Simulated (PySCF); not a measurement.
Level of theory: PBE0-D4/def2-TZVP // PBE0-D4/def2-SVP (PySCF). Isolated molecules, 0 K electronic values unless said otherwise. One relaxed conformer stands for a flexible species; it need not be the lowest. 

Reference species: [In(H)3(H2S)] (neutral, multiplicity 1).

The HOMO is -7.62 eV and the HOMO–LUMO gap is 6.90 eV.

Changed species: [In(H)3(O(CH3)2)] (adduct with O(CH3)2; the reference has adduct with H2S).

Problem. Predict the effect on the HOMO and HOMO–LUMO gap.

Solution. the HOMO rises by 0.23 eV, to -7.39 eV; the HOMO–LUMO gap increases by 0.09 eV, to 6.99 eV.
